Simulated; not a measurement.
Input (B3LYP-D3(BJ)/def2-TZVP):

Input:
```yaml
crystal:
  periodic: [false, false, false]
  atoms:
    - {symbol: Br, position_ang: [0.45647256, 0.12021248, 0.60563609]}
    - {symbol: H, position_ang: [-0.45395635, -0.03537001, -0.50943068]}
    - {symbol: O, position_ang: [-1.56158892, -0.33487649, -1.98762557]}
    - {symbol: H, position_ang: [-1.95477863, -1.21478797, -1.96895628]}
    - {symbol: H, position_ang: [-1.07509338, -0.27826687, -2.81787152]}
basis:
  gaussian:
    orbitals: def2-TZVP
hamiltonian:
  xc: b3lyp
  dispersion: d3bj
phonons: {temperatures: {t_min: 298.15, t_max: 298.15, t_step: 100}}
```

Output:

```
Functional definition: B3LYP
integrals: 0.02 GiB planned
696 factors; their error is unknown
mean field: 0.24 GiB planned
mean field evaluation 1: about -72139.8642 eV, gradient 5.2e1 eV
mean field evaluation 2: about -72131.8024 eV, gradient 8.5e1 eV
mean field evaluation 4: about -72144.1037 eV, gradient 2.4e0 eV
mean field evaluation 8: about -72144.4622 eV, gradient 7.3e-2 eV
mean field -72144.46222078 eV, -2651.2600853407 hartree, gradient 5.5e-5 eV, S^2 0.000000; 0 other end points of the search recorded, 0 dependent functions left out
the calculation of the forces begins
reference -72144.46242123 eV, -2651.2600927071 hartree; 23, 23 occupied and 74, 74 virtual orbitals, 696 factors
these checks for a lower state are left out or cut short: stability, starts, cluster_reference, orbital_swaps, neighbouring_geometries, increment
integrals: 0.02 GiB planned
696 factors; their error is unknown
mean field: 0.24 GiB planned
mean field evaluation 16: about -72144.1134 eV, gradient 4.2e-1 eV
mean field -72144.46223304 eV, -2651.2600857915 hartree, gradient 1.3e-6 eV, S^2 0.000000; 0 other end points of the search recorded, 0 dependent functions left out
the calculation of the forces begins
reference -72144.46243350 eV, -2651.2600931580 hartree; 23, 23 occupied and 74, 74 virtual orbitals, 696 factors
these checks for a lower state are left out or cut short: stability, starts, cluster_reference, orbital_swaps, neighbouring_geometries, increment
integrals: 0.02 GiB planned
696 factors; their error is unknown
mean field: 0.24 GiB planned
mean field -72144.46218689 eV, -2651.2600840954 hartree, gradient 1.3e-6 eV, S^2 0.000000; 0 other end points of the search recorded, 0 dependent functions left out
the calculation of the forces begins
reference -72144.46238734 eV, -2651.2600914616 hartree; 23, 23 occupied and 74, 74 virtual orbitals, 696 factors
these checks for a lower state are left out or cut short: stability, starts, cluster_reference, orbital_swaps, neighbouring_geometries, increment
integrals: 0.02 GiB planned
696 factors; their error is unknown
mean field: 0.24 GiB planned
mean field evaluation 32: about -72144.1134 eV, gradient 4.3e-1 eV
mean field -72144.46224213 eV, -2651.2600861255 hartree, gradient 1.3e-6 eV, S^2 0.000000; 0 other end points of the search recorded, 0 dependent functions left out
the calculation of the forces begins
reference -72144.46244260 eV, -2651.2600934925 hartree; 23, 23 occupied and 74, 74 virtual orbitals, 696 factors
these checks for a lower state are left out or cut short: stability, starts, cluster_reference, orbital_swaps, neighbouring_geometries, increment
integrals: 0.02 GiB planned
696 factors; their error is unknown
mean field: 0.24 GiB planned
mean field -72144.46213887 eV, -2651.2600823306 hartree, gradient 1.3e-6 eV, S^2 0.000000; 0 other end points of the search recorded, 0 dependent functions left out
the calculation of the forces begins
reference -72144.46233930 eV, -2651.2600896964 hartree; 23, 23 occupied and 74, 74 virtual orbitals, 696 factors
these checks for a lower state are left out or cut short: stability, starts, cluster_reference, orbital_swaps, neighbouring_geometries, increment
integrals: 0.02 GiB planned
696 factors; their error is unknown
mean field: 0.24 GiB planned
mean field -72144.46220786 eV, -2651.2600848662 hartree, gradient 1.3e-6 eV, S^2 0.000000; 0 other end points of the search recorded, 0 dependent functions left out
the calculation of the forces begins
reference -72144.46240834 eV, -2651.2600922334 hartree; 23, 23 occupied and 74, 74 virtual orbitals, 696 factors
these checks for a lower state are left out or cut short: stability, starts, cluster_reference, orbital_swaps, neighbouring_geometries, increment
integrals: 0.02 GiB planned
696 factors; their error is unknown
mean field: 0.24 GiB planned
mean field -72144.46221021 eV, -2651.2600849523 hartree, gradient 1.3e-6 eV, S^2 0.000000; 0 other end points of the search recorded, 0 dependent functions left out
the calculation of the forces begins
reference -72144.46241064 eV, -2651.2600923179 hartree; 23, 23 occupied and 74, 74 virtual orbitals, 696 factors
these checks for a lower state are left out or cut short: stability, starts, cluster_reference, orbital_swaps, neighbouring_geometries, increment
integrals: 0.02 GiB planned
696 factors; their error is unknown
mean field: 0.24 GiB planned
mean field evaluation 64: about -72144.4620 eV, gradient 4.2e-1 eV
mean field -72144.46219577 eV, -2651.2600844218 hartree, gradient 1.3e-6 eV, S^2 0.000000; 0 other end points of the search recorded, 0 dependent functions left out
the calculation of the forces begins
reference -72144.46239625 eV, -2651.2600917894 hartree; 23, 23 occupied and 74, 74 virtual orbitals, 696 factors
these checks for a lower state are left out or cut short: stability, starts, cluster_reference, orbital_swaps, neighbouring_geometries, increment
integrals: 0.02 GiB planned
696 factors; their error is unknown
mean field: 0.24 GiB planned
mean field -72144.46218874 eV, -2651.2600841633 hartree, gradient 1.3e-6 eV, S^2 0.000000; 0 other end points of the search recorded, 0 dependent functions left out
the calculation of the forces begins
reference -72144.46238916 eV, -2651.2600915286 hartree; 23, 23 occupied and 74, 74 virtual orbitals, 696 factors
these checks for a lower state are left out or cut short: stability, starts, cluster_reference, orbital_swaps, neighbouring_geometries, increment
integrals: 0.02 GiB planned
696 factors; their error is unknown
mean field: 0.24 GiB planned
mean field -72144.46216769 eV, -2651.2600833898 hartree, gradient 1.3e-6 eV, S^2 0.000000; 0 other end points of the search recorded, 0 dependent functions left out
the calculation of the forces begins
reference -72144.46236800 eV, -2651.2600907510 hartree; 23, 23 occupied and 74, 74 virtual orbitals, 696 factors
these checks for a lower state are left out or cut short: stability, starts, cluster_reference, orbital_swaps, neighbouring_geometries, increment
integrals: 0.02 GiB planned
696 factors; their error is unknown
mean field: 0.24 GiB planned
mean field -72144.46219289 eV, -2651.2600843160 hartree, gradient 1.3e-6 eV, S^2 0.000000; 0 other end points of the search recorded, 0 dependent functions left out
the calculation of the forces begins
reference -72144.46239349 eV, -2651.2600916877 hartree; 23, 23 occupied and 74, 74 virtual orbitals, 696 factors
these checks for a lower state are left out or cut short: stability, starts, cluster_reference, orbital_swaps, neighbouring_geometries, increment
integrals: 0.02 GiB planned
696 factors; their error is unknown
mean field: 0.24 GiB planned
mean field evaluation 96: about -72144.4620 eV, gradient 4.4e-3 eV
mean field -72144.46204387 eV, -2651.2600788393 hartree, gradient 1.3e-6 eV, S^2 0.000000; 0 other end points of the search recorded, 0 dependent functions left out
the calculation of the forces begins
reference -72144.46224440 eV, -2651.2600862089 hartree; 23, 23 occupied and 74, 74 virtual orbitals, 696 factors
these checks for a lower state are left out or cut short: stability, starts, cluster_reference, orbital_swaps, neighbouring_geometries, increment
integrals: 0.02 GiB planned
696 factors; their error is unknown
mean field: 0.24 GiB planned
mean field -72144.46209222 eV, -2651.2600806162 hartree, gradient 1.3e-6 eV, S^2 0.000000; 0 other end points of the search recorded, 0 dependent functions left out
the calculation of the forces begins
reference -72144.46229258 eV, -2651.2600879795 hartree; 23, 23 occupied and 74, 74 virtual orbitals, 696 factors
these checks for a lower state are left out or cut short: stability, starts, cluster_reference, orbital_swaps, neighbouring_geometries, increment
integrals: 0.02 GiB planned
696 factors; their error is unknown
mean field: 0.24 GiB planned
mean field -72144.46217571 eV, -2651.2600836845 hartree, gradient 1.3e-6 eV, S^2 0.000000; 0 other end points of the search recorded, 0 dependent functions left out
the calculation of the forces begins
reference -72144.46237611 eV, -2651.2600910492 hartree; 23, 23 occupied and 74, 74 virtual orbitals, 696 factors
these checks for a lower state are left out or cut short: stability, starts, cluster_reference, orbital_swaps, neighbouring_geometries, increment
integrals: 0.02 GiB planned
696 factors; their error is unknown
mean field: 0.24 GiB planned
mean field -72144.46220393 eV, -2651.2600847216 hartree, gradient 1.3e-6 eV, S^2 0.000000; 0 other end points of the search recorded, 0 dependent functions left out
the calculation of the forces begins
reference -72144.46240443 eV, -2651.2600920898 hartree; 23, 23 occupied and 74, 74 virtual orbitals, 696 factors
these checks for a lower state are left out or cut short: stability, starts, cluster_reference, orbital_swaps, neighbouring_geometries, increment
integrals: 0.02 GiB planned
696 factors; their error is unknown
mean field: 0.24 GiB planned
mean field -72144.46207979 eV, -2651.2600801597 hartree, gradient 1.3e-6 eV, S^2 0.000000; 0 other end points of the search recorded, 0 dependent functions left out
the calculation of the forces begins
reference -72144.46228011 eV, -2651.2600875211 hartree; 23, 23 occupied and 74, 74 virtual orbitals, 696 factors
these checks for a lower state are left out or cut short: stability, starts, cluster_reference, orbital_swaps, neighbouring_geometries, increment
integrals: 0.02 GiB planned
696 factors; their error is unknown
mean field: 0.24 GiB planned
mean field evaluation 128: about -72144.1134 eV, gradient 1.5e-4 eV
mean field -72144.46209793 eV, -2651.2600808263 hartree, gradient 1.3e-6 eV, S^2 0.000000; 0 other end points of the search recorded, 0 dependent functions left out
the calculation of the forces begins
reference -72144.46229852 eV, -2651.2600881977 hartree; 23, 23 occupied and 74, 74 virtual orbitals, 696 factors
these checks for a lower state are left out or cut short: stability, starts, cluster_reference, orbital_swaps, neighbouring_geometries, increment
integrals: 0.02 GiB planned
696 factors; their error is unknown
mean field: 0.24 GiB planned
mean field -72144.46219331 eV, -2651.2600843314 hartree, gradient 1.3e-6 eV, S^2 0.000000; 0 other end points of the search recorded, 0 dependent functions left out
the calculation of the forces begins
reference -72144.46239374 eV, -2651.2600916970 hartree; 23, 23 occupied and 74, 74 virtual orbitals, 696 factors
these checks for a lower state are left out or cut short: stability, starts, cluster_reference, orbital_swaps, neighbouring_geometries, increment
integrals: 0.02 GiB planned
696 factors; their error is unknown
mean field: 0.24 GiB planned
mean field -72144.46222364 eV, -2651.2600854461 hartree, gradient 1.3e-6 eV, S^2 0.000000; 0 other end points of the search recorded, 0 dependent functions left out
the calculation of the forces begins
reference -72144.46242412 eV, -2651.2600928134 hartree; 23, 23 occupied and 74, 74 virtual orbitals, 696 factors
Total energy: -72144.53968295 eV, -2651.2629320230 hartree
Atom 0 at     0.456473     0.120212     0.605636 Å, force     0.000912    -0.000171     0.000757 eV/Å
Atom 1 at    -0.453956    -0.035370    -0.509431 Å, force    -0.001033     0.000246    -0.000799 eV/Å
Atom 2 at    -1.561589    -0.334876    -1.987626 Å, force    -0.000324     0.000062    -0.000267 eV/Å
Atom 3 at    -1.954779    -1.214788    -1.968956 Å, force     0.000251    -0.000039     0.000127 eV/Å
Atom 4 at    -1.075093    -0.278267    -2.817872 Å, force     0.000194    -0.000099     0.000182 eV/Å
Dipole moment:    -0.246756    -0.356259    -0.648724 e Å
Vibrations: 139.07 195.55 221.05 482.86 592.15 1613.63 2354.25 3775.69 3879.61 cm⁻¹, zero-point energy 0.821634 eV
```
